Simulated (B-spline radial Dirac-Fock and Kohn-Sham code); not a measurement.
## Internal conversion coefficients of Ra at 922 keV

Z = 88 (radium), transition energy 922 keV. The computed values come from a radial B-spline solver: a Dirac-Hartree-Slater potential of the neutral atom with a Latter tail (no hole, which puts coefficients of high multipoles low close above an edge), finite nucleus with surface currents. Subshells that would emit electrons below 1 keV are left out.

```csv
subshell,electron energy (keV),E1,E3,E4,M1,M5
K,818.08,0.00305,0.0179,0.0358,0.0286,0.365
L1,902.76,0.000427,0.00333,0.00797,0.00460,0.0975
L2,903.52,4.61e-05,0.00266,0.00944,0.000500,0.0296
L3,906.56,2.53e-05,0.000372,0.00111,2.52e-05,0.0242
M1,917.18,9.84e-05,0.000809,0.00200,0.00108,0.0250
M2,917.51,1.20e-05,0.000719,0.00258,0.000133,0.00823
M3,918.21,6.88e-06,0.000105,0.000315,6.92e-06,0.00729
M4,918.75,6.02e-08,1.27e-06,1.04e-05,6.83e-08,0.000169
M5,918.89,9.37e-08,6.86e-07,3.19e-06,7.93e-08,5.48e-05
N1,920.79,2.63e-05,0.000219,0.000544,0.000291,0.00685
N2,920.94,3.20e-06,0.000193,0.000695,3.54e-05,0.00222
N3,921.12,1.82e-06,2.80e-05,8.44e-05,1.83e-06,0.00198
N4,921.36,1.79e-08,3.81e-07,3.14e-06,2.04e-08,5.13e-05
N5,921.40,2.77e-08,2.04e-07,9.53e-07,2.34e-08,1.66e-05
N6,921.70,2.59e-11,2.61e-10,1.01e-09,2.14e-11,3.99e-08
N7,921.70,6.23e-11,2.81e-10,7.47e-10,5.32e-11,5.03e-09
total,,0.00371,0.0265,0.0609,0.0353,0.571
```

Q: For a pure E1 transition, what fraction of decays emits a photon?

A: 1/(1 + α) = 0.996 with the total α = 0.00371; the total includes the outer subshells that are not listed.
